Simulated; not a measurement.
Compare A (`C=NBC`) with its isomer B (`CC1BN1`).

Isolated molecules relaxed with PBE0-D4/def2-TZVP; ΔE leaves out vibrations. CCSD(T)/CBS adds triple-zeta CCSD(T) − MP2 to the extrapolated MP2 energy (def2 sets, frozen cores). Functionals use def2-TZVPP. B3LYP here is the variant with VWN-RPA as its local correlation; programs differ in this. One conformer a species, not always the lowest.

(1) Which is lower in electronic energy at CCSD(T)/CBS, and by how much? (An estimate is asked.)

(2) Give E(B) − E(A) in kcal/mol with B3LYP, B2PLYP, BLYP-D4, MP2/def2-TZVPP, CCSD(T)/def2-TZVPP, ωB97M-V, HF/def2-TZVPP. (Estimate.)

(3) Does the order hold for the free energy at 298.15 K (harmonic terms from PBE0-D4)? (Best estimate.)

Largest T1 diagnostic: 0.014.

## Answers

(1) The program gave: A, by 21.0 kcal/mol.

(2) Computed: B3LYP 25.3, B2PLYP 23.6, BLYP-D4 27.3, MP2/def2-TZVPP 19.5, CCSD(T)/def2-TZVPP 22.1, ωB97M-V 20.3, HF/def2-TZVPP 25.4. None reverses the order clearly.

(3) Computed: Yes: G(B) − G(A) = +22.7 kcal/mol, for one conformer each.

At CCSD(T), def2-SVP lies +1.2 kcal/mol from the extrapolated value and def2-TZVPP +1.1 kcal/mol. From PBE to PBE0 (25 % exact exchange), in def2-TZVPP and without D4, E(B) − E(A) moves by −2.4 kcal/mol.

Wall times of runs on species here (10 atoms): BLYP-D4/def2-TZVPP single point (2 runs), 1.2 to 2.3 s each; PBE0-D4/def2-TZVP vibrational analysis (2 runs), 61 s to 2.2 min each. They ran on 2 threads of Arm Neoverse V1 or Intel Xeon 6975P-C. The hosts were shared with other jobs. The program was a development build.
